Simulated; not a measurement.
`C=N[SiH](N)Cl` + H₂ → `C=N[SiH2]Cl` + NH₃ at 500 K and 1 bar (hydrogenolysis of the Si–N bond).

Computed with an electronic-structure code on PBE0-D4/def2-TZVP structures; ΔE is electronic, products minus reactants. CBS: MP2 limit from def2 TZ/QZ plus the TZ coupled-cluster correction, frozen cores. This one scheme is used for every species. Each species was taken in one conformer, which may not be the lowest.

```
        species  CCSD(T)/CBS energy (Eh)  H − E (kJ/mol)  S (J/(mol·K))
`C=N[SiH](N)Cl`               -899.40674           225.1          418.9
             H₂                 -1.17544            41.0          145.5
  `C=N[SiH2]Cl`               -844.05696           167.3          362.6
            NH₃                -56.50880           108.2          211.8
```

H − E and S are ideal-gas, rigid-rotor, harmonic terms from PBE0-D4/def2-TZVP, for one conformer and one mirror image of each species. For small species the MP2-based limit differs from directly extrapolated CCSD(T) by up to some mEh (0.8 for H₂); such offsets cancel only in part. 1 Eh = 2625.50 kJ/mol, R = 8.31446 J/(mol·K).

Q: By hand: ΔE, ΔH, ΔS and ΔG.

A: ΔE = (-844.05696) + (-56.50880) − (-899.40674) − (-1.17544) = 0.01642 Eh = 43.1 kJ/mol. Δ(H − E) = 167.3 + 108.2 − 225.1 − 41.0 = 9.4, so ΔH = 52.5 kJ/mol. ΔS = 362.6 + 211.8 − 418.9 − 145.5 = 10.0 J/(mol·K). ΔG = 52.5 − 500 × (10.0)/1000 = 47.5 kJ/mol.

Q: By hand: the equilibrium constant, and the temperature at which ΔG would vanish if ΔH and ΔS stayed fixed.

A: log₁₀ K = −ΔG/(RT ln 10) = -5.0. ΔG = 0 at ΔH/ΔS = 5250 K, far beyond where these terms or the molecules hold.

The number of gas molecules stays the same, so ΔS is small and ΔH decides. A doubt of 5 kJ/mol in ΔE shifts log₁₀ K by 0.5 here. Other conformers and mirror images would add mixing entropy, several J/(mol·K) or more a flexible species. These are equilibria of isolated gas molecules and say nothing of rates. Largest T1 diagnostic: 0.012 (customary marks: 0.02 for closed shells, 0.045 for open ones).

Wall times of runs on species here (2 to 10 atoms): PBE0-D4/def2-TZVP relaxation (4 runs), 0.15 to 68 s each; PBE0-D4/def2-TZVP vibrational analysis (4 runs), 0.15 s to 2.2 min each. They ran on 2 to 4 threads of various AMD EPYC and Arm Neoverse processors (where recorded). Some hosts were shared, and the program was a development build.
